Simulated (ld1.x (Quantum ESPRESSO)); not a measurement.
**protactinium, TM: configuration errors across variants**

Pa (Z = 91), norm-conserving Troullier–Martins (Kleinman–Bylander form), made with ld1.x (Quantum ESPRESSO) 7.5 (PBE, scalar-relativistic). Core [Xe] 4f14 5d10 6s2, reference 5f2 6p6 6d2 7s1 7p0. Waves: 7s (bound): rc 3.50 bohr; 6p (bound): rc 1.80 bohr; 6d (bound): rc 3.95 bohr; 5f (bound): rc 1.05 bohr. Local part: all-electron potential smoothed inside 2.50 bohr (lloc = -1). Core correction: none.

All-electron excitation energies from the reference (eV): (1) 5f2 6p6 6d1 7s2 7p0 -1.860; (2) 5f2 6p6 6d1 7s1 7p0 4.728; (3) 5f2 6p6 6d1 7s0 7p0 16.553; (4) 5f2 6p6 6d0 7s2 7p1 -0.261; (5) 5f2 6p6 6d0 7s0 7p0 34.440; (6) 5f2 6p6 6d2 7s0 7p0 6.129; (7) 5f3 6p6 6d0 7s2 7p0 -1.062.

A true bound ghost makes a file unfit for plane-wave use even where its test errors are small: the radial tests pick states by their node count and pass the ghost by.

Errors AE − PS in meV (a dash: test not solved or not reliable):

```csv
change,(1),(2),(3),(4),(5),(6),(7),bound ghosts
base,-5.0,+3.4,+4.7,-13,+41,-9.6,-40,s
core correction a·sin(br)/r model core inside 0.56 bohr,-6.6,+0.4,-15,-25,-29,-13,-108,s
core correction a·sin(br)/r model core inside 0.66 bohr,-6.6,+0.4,-15,-25,-29,-13,-108,s
core correction a·sin(br)/r model core inside 1.02 bohr,-6.5,+0.4,-15,-25,-29,-13,-107,s
core correction a·sin(br)/r model core inside 1.18 bohr,-6.5,+0.4,-15,-25,-29,-13,-105,s
```

(1) Give the same row for: core correction a·sin(br)/r model core inside 0.86 bohr.

Results:

(1) -6.6, +0.4, -15, -25, -29, -13, -108; bound ghosts: s.

Run times: 6 timed runs behind this needed 2.5 to 3.6 s of wall time each (median 2.5 s), on one thread (processor not recorded).
